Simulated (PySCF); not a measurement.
Job file and geometry (Å, from GFN2-xTB) of an NMR shielding run on SMILES [CH2]([Al]([CH]=C)[Br])C, C4H8AlBr, GIAO PBE0/pcSseg-1 NMR shielding, non-relativistic, gas phase in PySCF 2.14.0, density-fitted response routines; density fitting, a coarse starting grid and PySCF grid level 2 are the driver's defaults:

```
$ OMP_NUM_THREADS=1 python probes_run.py task.json out

{"job": {"kind": "nmr", "xc": "PBE0", "basis": "pcSseg-1"}, "charge": 0, "multiplicity": 1}
C      2.968401     0.252905     0.267876
C      1.668489     0.535400     0.370935
Al     0.315330    -0.900380     0.221214
Br     1.136990    -2.991673    -0.094851
C     -1.668970    -0.678861     0.324679
C     -2.082142     0.797831     0.438393
H      3.318409    -0.759132     0.101295
H      3.747456     1.001026     0.341736
H      1.394657     1.578377     0.537002
H     -2.085221    -1.231293     1.182549
H     -2.164717    -1.123615    -0.553522
H     -1.745713     1.361268    -0.431659
H     -1.638532     1.257404     1.321357
H     -3.165116     0.900271     0.510880
```

Problem. What does the program print?

Solution. 
```
coarse grid: 54184 points
cycle   1  E = -2972.8985075034  dE = -9.280e-01  |g| = 8.038e-01  |ddm| = 3.346e+00
cycle   2  E = -2972.8883873595  dE =  1.012e-02  |g| = 5.919e-01  |ddm| = 8.497e-01
cycle   3  E = -2972.9589996531  dE = -7.061e-02  |g| = 1.611e-01  |ddm| = 5.855e-01
cycle   4  E = -2972.9655970574  dE = -6.597e-03  |g| = 3.162e-02  |ddm| = 1.509e-01
cycle   5  E = -2972.9657901096  dE = -1.931e-04  |g| = 1.641e-02  |ddm| = 4.017e-02
cycle   6  E = -2972.9658589093  dE = -6.880e-05  |g| = 2.457e-03  |ddm| = 1.308e-02
cycle   7  E = -2972.9658603300  dE = -1.421e-06  |g| = 9.217e-04  |ddm| = 2.842e-03
final grid: 112776 points
cycle   8  E = -2972.9658762119  dE =  1.493e-07  |g| = 1.258e-03  |ddm| = 2.139e-03
cycle   9  E = -2972.9658757364  dE =  4.754e-07  |g| = 1.842e-03  |ddm| = 2.524e-03
cycle  10  E = -2972.9658766119  dE = -8.754e-07  |g| = 2.025e-04  |ddm| = 1.494e-03
cycle  11  E = -2972.9658766228  dE = -1.097e-08  |g| = 1.367e-05  |ddm| = 1.743e-04
cycle  12  E = -2972.9658766229  dE = -4.911e-11  |g| = 3.462e-06  |ddm| = 1.445e-05
converged SCF energy = -2972.9658766229

GIAO shielding tensors (ppm)
atom      isotropic    diamagn.    paramagn.     s11        s22        s33       span
  0 C       30.454     252.003    -221.549   -100.532     25.456    166.439    266.971
  1 C       41.686     258.351    -216.665    -77.451     20.970    181.541    258.991
  2 Al     323.861     797.089    -473.228    256.065    325.057    390.461    134.396
  3 Br    2633.869    3126.294    -492.426   2225.014   2833.988   2842.604    617.590
  4 C      175.271     250.922     -75.651    164.116    171.265    190.433     26.318
  5 C      175.253     247.138     -71.885    169.130    169.753    186.875     17.745
  6 H       24.744      30.345      -5.601     21.779     22.500     29.955      8.176
  7 H       24.568      28.057      -3.489     21.999     24.007     27.697      5.698
  8 H       24.791      31.983      -7.192     22.159     24.338     27.874      5.715
  9 H       30.651      29.957       0.694     25.550     30.458     35.946     10.396
 10 H       30.621      30.514       0.107     25.492     30.526     35.845     10.353
 11 H       30.453      31.149      -0.696     26.156     28.829     36.374     10.219
 12 H       30.414      30.721      -0.307     26.003     28.905     36.335     10.331
 13 H       30.127      28.078       2.048     24.792     27.831     37.757     12.965
```

Relativistic effects, spin–orbit coupling among them, are left out; they matter for Br and for the light atoms bonded to it.

Size and cost of the density-fitted run: 173 basis functions, 25 s wall time on 1 thread of an Arm Neoverse V2, shared host; peak memory 0.84 GiB.
